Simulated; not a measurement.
Geometry (Å), basis def2-TZVP:
```xyz
5

Sn    -0.01772    -0.00771    -0.00046
H     -1.05279     1.13162    -0.52466
H      0.25025    -1.05344    -1.23585
H     -0.61382    -0.73694     1.31863
H      1.43971     0.75333     0.35532
```

Output of a run of the program:

```
WARN dft: RAYON_NUM_THREADS=1 ignored (pool sized by the plan → 1); use --threads N
Functional definition: B3LYP
integrals: 0.01 GiB planned
608 factors; their error is unknown
mean field: 0.21 GiB planned
mean field evaluation 1: about -5888.9159 eV, gradient 1.1e1 eV
mean field evaluation 2: about -5885.8712 eV, gradient 2.3e1 eV
mean field evaluation 4: about -5890.0967 eV, gradient 2.8e0 eV
mean field evaluation 8: about -5890.2629 eV, gradient 2.6e-1 eV
mean field evaluation 16: about -5890.3283 eV, gradient 8.0e-3 eV
mean field evaluation 32: about -5890.2186 eV, gradient 7.8e-1 eV
mean field -5890.32830382 eV, -216.4655725574 hartree, gradient 2.1e-5 eV, S^2 2.001444; 6 other end points of the search recorded, 0 dependent functions left out
the calculation of the forces begins
reference -5890.32855263 eV, -216.4655817012 hartree; 14, 12 occupied and 60, 62 virtual orbitals, 608 factors
relax step   1: F+E_penalty+E_count = -5890.42850267 eV  Δ(F+E_penalty+E_count) = +0.000e0 eV  max|allowed force component| = 6.119e0 eV/Å  Δτ_max = 0.0000 Å  (98 SCF iters, accepted)
these checks for a lower state are left out or cut short: starts, cluster_reference, orbital_swaps, neighbouring_geometries, increment
integrals: 0.01 GiB planned
608 factors; their error is unknown
mean field: 0.21 GiB planned
mean field -5892.21267761 eV, -216.5348220169 hartree, gradient 1.4e-5 eV, S^2 2.001308; 0 other end points of the search recorded, 0 dependent functions left out
the calculation of the forces begins
reference -5892.21294097 eV, -216.5348316954 hartree; 14, 12 occupied and 60, 62 virtual orbitals, 608 factors
relax step   2: F+E_penalty+E_count = -5892.31384895 eV  Δ(F+E_penalty+E_count) = -1.885e0 eV  max|allowed force component| = 3.552e0 eV/Å  Δτ_max = 0.1949 Å  (36 SCF iters, accepted)
these checks for a lower state are left out or cut short: starts, cluster_reference, orbital_swaps, neighbouring_geometries, increment
integrals: 0.01 GiB planned
608 factors; their error is unknown
mean field: 0.21 GiB planned
mean field -5893.19145734 eV, -216.5707915086 hartree, gradient 1.3e-5 eV, S^2 2.001594; 0 other end points of the search recorded, 0 dependent functions left out
the calculation of the forces begins
reference -5893.19171864 eV, -216.5708011112 hartree; 14, 12 occupied and 60, 62 virtual orbitals, 608 factors
relax step   3: F+E_penalty+E_count = -5893.30818776 eV  Δ(F+E_penalty+E_count) = -9.943e-1 eV  max|allowed force component| = 2.005e0 eV/Å  Δτ_max = 0.1949 Å  (33 SCF iters, accepted)
these checks for a lower state are left out or cut short: starts, cluster_reference, orbital_swaps, neighbouring_geometries, increment
integrals: 0.01 GiB planned
608 factors; their error is unknown
mean field: 0.21 GiB planned
mean field evaluation 64: about -5893.5669 eV, gradient 6.9e0 eV
mean field -5893.67877396 eV, -216.5887000642 hartree, gradient 6.1e-6 eV, S^2 2.001659; 0 other end points of the search recorded, 0 dependent functions left out
the calculation of the forces begins
reference -5893.67903448 eV, -216.5887096378 hartree; 14, 12 occupied and 60, 62 virtual orbitals, 608 factors
relax step   4: F+E_penalty+E_count = -5893.79379476 eV  Δ(F+E_penalty+E_count) = -4.856e-1 eV  max|allowed force component| = 1.240e0 eV/Å  Δτ_max = 0.1947 Å  (29 SCF iters, accepted)
these checks for a lower state are left out or cut short: starts, cluster_reference, orbital_swaps, neighbouring_geometries, increment
integrals: 0.01 GiB planned
608 factors; their error is unknown
mean field: 0.21 GiB planned
mean field -5893.97983049 eV, -216.5997636876 hartree, gradient 2.0e-5 eV, S^2 2.001352; 0 other end points of the search recorded, 0 dependent functions left out
the calculation of the forces begins
reference -5893.98009415 eV, -216.5997733769 hartree; 14, 12 occupied and 60, 62 virtual orbitals, 608 factors
relax step   5: F+E_penalty+E_count = -5894.09167763 eV  Δ(F+E_penalty+E_count) = -2.979e-1 eV  max|allowed force component| = 8.426e-1 eV/Å  Δτ_max = 0.1949 Å  (29 SCF iters, accepted)
these checks for a lower state are left out or cut short: starts, cluster_reference, orbital_swaps, neighbouring_geometries, increment
integrals: 0.01 GiB planned
[...]
relax step  19: F+E_penalty+E_count = -5894.66993105 eV  Δ(F+E_penalty+E_count) = -4.779e-4 eV  max|allowed force component| = 3.907e-2 eV/Å  Δτ_max = 0.0827 Å  (30 SCF iters, accepted)
these checks for a lower state are left out or cut short: starts, cluster_reference, orbital_swaps, neighbouring_geometries, increment
integrals: 0.01 GiB planned
608 factors; their error is unknown
mean field: 0.20 GiB planned
mean field -5894.59077035 eV, -216.6222153133 hartree, gradient 1.3e-5 eV, S^2 2.001102; 0 other end points of the search recorded, 0 dependent functions left out
the calculation of the forces begins
reference -5894.59106275 eV, -216.6222260588 hartree; 14, 12 occupied and 60, 62 virtual orbitals, 608 factors
relax step  20: F+E_penalty+E_count = -5894.67018763 eV  Δ(F+E_penalty+E_count) = -2.566e-4 eV  max|allowed force component| = 3.502e-2 eV/Å  Δτ_max = 0.0651 Å  (29 SCF iters, accepted)
these checks for a lower state are left out or cut short: starts, cluster_reference, orbital_swaps, neighbouring_geometries, increment
integrals: 0.01 GiB planned
608 factors; their error is unknown
mean field: 0.20 GiB planned
mean field -5894.59112423 eV, -216.6222283181 hartree, gradient 1.3e-5 eV, S^2 2.001092; 0 other end points of the search recorded, 0 dependent functions left out
the calculation of the forces begins
reference -5894.59141669 eV, -216.6222390656 hartree; 14, 12 occupied and 60, 62 virtual orbitals, 608 factors
relax step  21: F+E_penalty+E_count = -5894.67028768 eV  Δ(F+E_penalty+E_count) = -1.000e-4 eV  max|allowed force component| = 2.198e-2 eV/Å  Δτ_max = 0.0491 Å  (30 SCF iters, accepted)
these checks for a lower state are left out or cut short: starts, cluster_reference, orbital_swaps, neighbouring_geometries, increment
integrals: 0.01 GiB planned
608 factors; their error is unknown
mean field: 0.20 GiB planned
mean field evaluation 192: about -5894.5915 eV, gradient 1.0e-1 eV
mean field -5894.59156714 eV, -216.6222445948 hartree, gradient 1.3e-5 eV, S^2 2.001096; 0 other end points of the search recorded, 0 dependent functions left out
the calculation of the forces begins
reference -5894.59186020 eV, -216.6222553645 hartree; 14, 12 occupied and 60, 62 virtual orbitals, 608 factors
relax step  22: F+E_penalty+E_count = -5894.67041404 eV  Δ(F+E_penalty+E_count) = -1.264e-4 eV  max|allowed force component| = 1.642e-2 eV/Å  Δτ_max = 0.0721 Å  (30 SCF iters, accepted)
these checks for a lower state are left out or cut short: starts, cluster_reference, orbital_swaps, neighbouring_geometries, increment
integrals: 0.01 GiB planned
608 factors; their error is unknown
mean field: 0.20 GiB planned
mean field -5894.59172880 eV, -216.6222505355 hartree, gradient 1.2e-5 eV, S^2 2.001097; 0 other end points of the search recorded, 0 dependent functions left out
the calculation of the forces begins
reference -5894.59202217 eV, -216.6222613168 hartree; 14, 12 occupied and 60, 62 virtual orbitals, 608 factors
relax step  23: F+E_penalty+E_count = -5894.67046658 eV  Δ(F+E_penalty+E_count) = -5.254e-5 eV  max|allowed force component| = 1.208e-2 eV/Å  Δτ_max = 0.0297 Å  (25 SCF iters, accepted)
these checks for a lower state are left out or cut short: starts, cluster_reference, orbital_swaps, neighbouring_geometries, increment
integrals: 0.01 GiB planned
608 factors; their error is unknown
mean field: 0.20 GiB planned
mean field -5894.59195342 eV, -216.6222587901 hartree, gradient 1.3e-5 eV, S^2 2.001097; 0 other end points of the search recorded, 0 dependent functions left out
the calculation of the forces begins
reference -5894.59224738 eV, -216.6222695931 hartree; 14, 12 occupied and 60, 62 virtual orbitals, 608 factors
relax step  24: F+E_penalty+E_count = -5894.67052404 eV  Δ(F+E_penalty+E_count) = -5.746e-5 eV  max|allowed force component| = 7.088e-3 eV/Å  Δτ_max = 0.0482 Å  (29 SCF iters, accepted)
these checks for a lower state are left out or cut short: starts, cluster_reference, orbital_swaps, neighbouring_geometries, increment
integrals: 0.01 GiB planned
608 factors; their error is unknown
mean field: 0.20 GiB planned
mean field -5894.59221857 eV, -216.6222685344 hartree, gradient 1.2e-5 eV, S^2 2.001097; 0 other end points of the search recorded, 0 dependent functions left out
the calculation of the forces begins
reference -5894.59251360 eV, -216.6222793764 hartree; 14, 12 occupied and 60, 62 virtual orbitals, 608 factors
relax step  25: F+E_penalty+E_count = -5894.67054000 eV  Δ(F+E_penalty+E_count) = -1.596e-5 eV  max|allowed force component| = 1.742e-2 eV/Å  Δτ_max = 0.0729 Å  (30 SCF iters, accepted)
these checks for a lower state are left out or cut short: starts, cluster_reference, orbital_swaps, neighbouring_geometries, increment
integrals: 0.01 GiB planned
608 factors; their error is unknown
mean field: 0.20 GiB planned
mean field -5894.59226877 eV, -216.6222703792 hartree, gradient 1.9e-5 eV, S^2 2.001095; 0 other end points of the search recorded, 0 dependent functions left out
the calculation of the forces begins
reference -5894.59256392 eV, -216.6222812257 hartree; 14, 12 occupied and 60, 62 virtual orbitals, 608 factors
relax step  26: F+E_penalty+E_count = -5894.67056670 eV  Δ(F+E_penalty+E_count) = -2.670e-5 eV  max|allowed force component| = 7.657e-3 eV/Å  Δτ_max = 0.0085 Å  (24 SCF iters, accepted)
these checks for a lower state are left out or cut short: starts, cluster_reference, orbital_swaps, neighbouring_geometries, increment
integrals: 0.01 GiB planned
608 factors; their error is unknown
mean field: 0.20 GiB planned
mean field evaluation 224: about -5894.5921 eV, gradient 1.5e-1 eV
mean field -5894.59235521 eV, -216.6222735559 hartree, gradient 8.7e-6 eV, S^2 2.001095; 0 other end points of the search recorded, 0 dependent functions left out
the calculation of the forces begins
reference -5894.59265080 eV, -216.6222844183 hartree; 14, 12 occupied and 60, 62 virtual orbitals, 608 factors
relax step  27: F+E_penalty+E_count = -5894.67057299 eV  Δ(F+E_penalty+E_count) = -6.291e-6 eV  max|allowed force component| = 4.695e-3 eV/Å  Δτ_max = 0.0263 Å  (25 SCF iters, accepted)
these checks for a lower state are left out or cut short: starts, cluster_reference, orbital_swaps, neighbouring_geometries, increment
integrals: 0.01 GiB planned
608 factors; their error is unknown
mean field: 0.20 GiB planned
mean field -5894.59241090 eV, -216.6222756023 hartree, gradient 2.4e-5 eV, S^2 2.001095; 0 other end points of the search recorded, 0 dependent functions left out
the calculation of the forces begins
reference -5894.59270679 eV, -216.6222864760 hartree; 14, 12 occupied and 60, 62 virtual orbitals, 608 factors
relax step  28: F+E_penalty+E_count = -5894.67057532 eV  Δ(F+E_penalty+E_count) = -2.329e-6 eV  max|allowed force component| = 1.692e-3 eV/Å  Δτ_max = 0.0179 Å  (24 SCF iters, accepted)
these checks for a lower state are left out or cut short: starts, cluster_reference, orbital_swaps, neighbouring_geometries, increment
integrals: 0.01 GiB planned
608 factors; their error is unknown
mean field: 0.20 GiB planned
mean field -5894.59243940 eV, -216.6222766498 hartree, gradient 9.8e-6 eV, S^2 2.001095; 0 other end points of the search recorded, 0 dependent functions left out
the calculation of the forces begins
reference -5894.59273546 eV, -216.6222875297 hartree; 14, 12 occupied and 60, 62 virtual orbitals, 608 factors
relax step  29: F+E_penalty+E_count = -5894.67057622 eV  Δ(F+E_penalty+E_count) = -9.001e-7 eV  max|allowed force component| = 8.123e-4 eV/Å  Δτ_max = 0.0098 Å  (24 SCF iters, accepted)
these checks for a lower state are left out or cut short: starts, cluster_reference, orbital_swaps, neighbouring_geometries, increment
integrals: 0.01 GiB planned
608 factors; their error is unknown
mean field: 0.20 GiB planned
mean field -5894.59246164 eV, -216.6222774670 hartree, gradient 6.3e-6 eV, S^2 2.001095; 0 other end points of the search recorded, 0 dependent functions left out
the calculation of the forces begins
reference -5894.59275784 eV, -216.6222883520 hartree; 14, 12 occupied and 60, 62 virtual orbitals, 608 factors
relax step  30: F+E_penalty+E_count = -5894.67057671 eV  Δ(F+E_penalty+E_count) = -4.872e-7 eV  max|allowed force component| = 5.689e-4 eV/Å  Δτ_max = 0.0080 Å  (24 SCF iters, accepted)
these checks for a lower state are left out or cut short: starts, cluster_reference, orbital_swaps, neighbouring_geometries, increment
integrals: 0.01 GiB planned
608 factors; their error is unknown
mean field: 0.20 GiB planned
mean field -5894.59248092 eV, -216.6222781757 hartree, gradient 2.4e-5 eV, S^2 2.001095; 0 other end points of the search recorded, 0 dependent functions left out
the calculation of the forces begins
reference -5894.59277725 eV, -216.6222890653 hartree; 14, 12 occupied and 60, 62 virtual orbitals, 608 factors
relax step  31: F+E_penalty+E_count = -5894.67057718 eV  Δ(F+E_penalty+E_count) = -4.736e-7 eV  max|allowed force component| = 1.008e-3 eV/Å  Δτ_max = 0.0071 Å  (23 SCF iters, accepted)
integrals: 0.01 GiB planned
608 factors; their error is unknown
mean field: 0.20 GiB planned
mean field evaluation 256: about -5894.3614 eV, gradient 6.1e0 eV
mean field -5894.59248092 eV, -216.6222781757 hartree, gradient 2.4e-5 eV, S^2 2.001095; 1 other end points of the search recorded, 0 dependent functions left out
the calculation of the forces begins
reference -5894.59277725 eV, -216.6222890653 hartree; 14, 12 occupied and 60, 62 virtual orbitals, 608 factors
Total energy: -5894.67087350 eV, -216.6251590498 hartree
Atom 0 at    -0.652822    -0.634760     0.158568 Å, force     0.000658     0.000051    -0.000139 eV/Å
Atom 1 at    -1.030893     0.997510    -0.246274 Å, force     0.000552     0.000471     0.000245 eV/Å
Atom 2 at    -0.223201    -1.487280    -1.276657 Å, force     0.000341     0.000055     0.000006 eV/Å
Atom 3 at    -2.039774    -1.377609     0.862526 Å, force    -0.001008    -0.000405     0.000160 eV/Å
Atom 4 at     3.952312     2.588996     0.414816 Å, force    -0.000542    -0.000173    -0.000272 eV/Å
Dipole moment:     0.066128    -0.000679     0.055118 e Å
```

**Question.** Write an input that produces this run.

**Answer.** Several could match; the one computed here: 
Input:
```yaml
crystal:
  periodic: [false, false, false]
  atoms:
    - {symbol: Sn, position_ang: [-0.01772250, -0.00770747, -0.00045901]}
    - {symbol: H, position_ang: [-1.05278653, 1.13162105, -0.52466200]}
    - {symbol: H, position_ang: [0.25024822, -1.05344033, -1.23584799]}
    - {symbol: H, position_ang: [-0.61382450, -0.73694413, 1.31863170]}
    - {symbol: H, position_ang: [1.43970736, 0.75332724, 0.35531539]}
basis:
  gaussian:
    orbitals: def2-TZVP
hamiltonian:
  xc: b3lyp
  dispersion: d3bj
magnetization: {spin_polarized: true, initial_magnetization: 2}
relax: {f_tol: 0.002, max_steps: 150}
```
